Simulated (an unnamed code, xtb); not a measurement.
One start relaxed at several levels (xtb for GFN2-xTB, else the unnamed code in def2-TZVP; the unnamed code runs restricted): Si2F6, start arrangement: two monomers face to face.

```xyz
8

Si    -0.4975    -1.0546    -1.1101
Si     0.4975     1.0546     1.1101
F     -0.5862     0.1813    -2.2446
F     -1.8348    -1.4219    -0.1618
F      0.9284    -1.9233    -0.9239
F     -0.9284     1.9233     0.9239
F      0.5862    -0.1813     2.2446
F      1.8348     1.4219     0.1618
```
Charge 0, spin multiplicity 1.

Bonds are judged by distance (1.2 times the sum of covalent radii, 1.32 for bridging hydrogen, 1.5 where pieces are held stiffly; atoms across a flat four-ring of two O, N, S or halogen bridges, and doubly bridged s-block atoms, are not joined).

| level | first stationary point | lowering from it (kcal/mol) | final structure | point group | F–Si bonds (Å) | Si–Si bonds (Å) | lowest mode (cm⁻¹) | rough cost (core-s, shared machine) |
|---|---|---|---|---|---|---|---|---|
| GFN2-xTB | very flat minimum (lowest mode 13 cm⁻¹; its symmetry is not resolved) | 0.0 | three-dimensional, 7 bonds (6 F with 1 neighbour, 2 Si with 4 neighbours) F[Si](F)(F)[Si](F)(F)F | D3d | 1.583 | 2.247 | 13 | - |
| PBE-D3(BJ) | minimum | 0.0 | three-dimensional, 7 bonds (6 F with 1 neighbour, 2 Si with 4 neighbours) F[Si](F)(F)[Si](F)(F)F | D3d | … | … | 23 | 90 |

Question: Estimate the withheld PBE-D3(BJ) entries.

Answer: 
- PBE-D3(BJ), F–Si bonds (Å): 1.593
- PBE-D3(BJ), Si–Si bonds (Å): 2.339
